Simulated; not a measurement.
Results of a calculation; reference values are marked as such.
Species: Rn2+. Configuration: [Hg] 6p4.

Code: a radial shooting solver on a logarithmic mesh with Libxc functionals. Model: Dirac Kohn-Sham, SOGGA, spin-unpolarised, spherical densities, point nucleus; open shells fill j = l - 1/2 first.

Energy parts (hartree):
| part | energy |
|---|---|
| total | -23613.4792 |
| kinetic | 28030.0777 |
| electron-nucleus | -60161.0112 |
| Hartree | 8934.4177 |
| exchange-correlation | -416.9634 |

Orbitals (lengths in bohr, moments of r in powers of bohr; <r^-3> diverges for s and p1/2; r(90%) holds 90 % of the orbital's charge):
orbital  occ.  eigenvalue (hartree)  <r^-3>  r(90%)
1s1/2       2             -3617.673       -  0.0277
2s1/2       2             -658.6874       -  0.0984
2p1/2       2             -633.6534       -  0.0857
2p3/2       4             -532.5820   27690  0.0982
3s1/2       2             -162.0355       -   0.240
3p1/2       2             -150.7097       -   0.231
3p3/2       4             -127.8504    6670   0.255
3d3/2       4             -109.5176    1178   0.229
3d5/2       6             -104.7326   940.2   0.236
4s1/2       2             -39.14810       -   0.511
4p1/2       2             -34.16353       -   0.517
4p3/2       4             -28.41431    1689   0.567
4d3/2       4             -20.36388   274.6   0.583
4d5/2       6             -19.29320   213.7   0.599
4f5/2       6              -8.78111   49.66   0.635
4f7/2       8              -8.52235   46.83   0.644
5s1/2       2              -8.08509       -    1.09
5p1/2       2              -6.27928       -    1.16
5p3/2       4              -5.07439   350.6    1.28
5d3/2       4              -2.49099   42.78    1.56
5d5/2       6              -2.32770   32.67    1.61
6s1/2       2              -1.46900       -    2.59
6p1/2       2              -1.02175       -    3.01
6p3/2       2              -0.86101   45.80    3.36

The highest occupied level is 6p3/2 at -23.429 eV. The density falls to 0.001 e/bohr^3 at r = 3.98 bohr. Summed over all electrons, <r^2> = 55.26 bohr^2, which gives a Langevin (diamagnetic) susceptibility term of -43.8 x 10^-6 cm^3/mol. For comparison, the ionisation energy in NIST's Atomic Spectra Database is 29 eV (semi-empirical). In exact Kohn-Sham theory the highest level is minus the ionisation energy, but local and semilocal functionals leave it too shallow, through self-interaction and a potential that decays too fast; potentials with the right tail come closer.

Beside tabulated values, note that spin-unpolarised runs miss the spin-polarisation part of the exchange energy of open shells.

Cost: the run behind this took 0.26 s of wall time on one thread of Arm Neoverse N1. The host was shared with other jobs.
